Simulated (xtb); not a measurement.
Te(Et)(SMe) (C₃H₈STe), SMILES S([Te]CC)C. All values are semi-empirical tight-binding results from xtb (GFN2-xTB unless named), good for trends rather than for accurate numbers. Coordinates come from a GFN2-xTB optimisation. The values are those of a single conformer.

The orbital gap is 3.57 eV and the zero-point energy is 64.4 kcal/mol. The G − E(el) at 298.15 K (modified RRHO) is 42.5 kcal/mol. The static polarisability (D4 model) is 97.8 bohr³ and the solvation energy, GFN2-xTB/ALPB(water) is -1.2 kcal/mol. The solvation energy, GFN2-xTB/ALPB(acetonitrile) is -5.9 kcal/mol.
